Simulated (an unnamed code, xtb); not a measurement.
Species: CCl3F, charge 0, multiplicity 1. SMILES: FC(Cl)(Cl)Cl

Atoms: F1, C2, Cl3, Cl4, Cl5. Bonds: F1-C2, C2-Cl3, C2-Cl4, C2-Cl5.

Optimised bond lengths (Å) and angles (degrees) at several levels: GFN2-xTB with xtb; HF/def2-TZVP with the unnamed code; PBE/def2-TZVP with the unnamed code; r2SCAN/def2-TZVP with the unnamed code; B3LYP-D3(BJ)/def2-TZVP with the unnamed code; PBE0/def2-TZVP with the unnamed code; wB97X-V/def2-TZVP with the unnamed code.

| coordinate | GFN2-xTB | HF/def2-TZVP | PBE/def2-TZVP | r2SCAN/def2-TZVP | B3LYP-D3(BJ)/def2-TZVP | PBE0/def2-TZVP | wB97X-V/def2-TZVP |
|---|---|---|---|---|---|---|---|
| F1-C2 | 1.337 | 1.313 | 1.351 | 1.339 | 1.341 | 1.333 | 1.341 |
| C2-Cl3 | 1.771 | 1.757 | 1.780 | 1.771 | 1.776 | 1.760 | 1.759 |
| F1-C2-Cl3 | 108.6 | 108.4 | 108.5 | 108.4 | 108.4 | 108.5 | 108.4 |
| Cl3-C2-Cl4 | 110.4 | 110.5 | 110.4 | 110.5 | 110.5 | 110.4 | 110.5 |
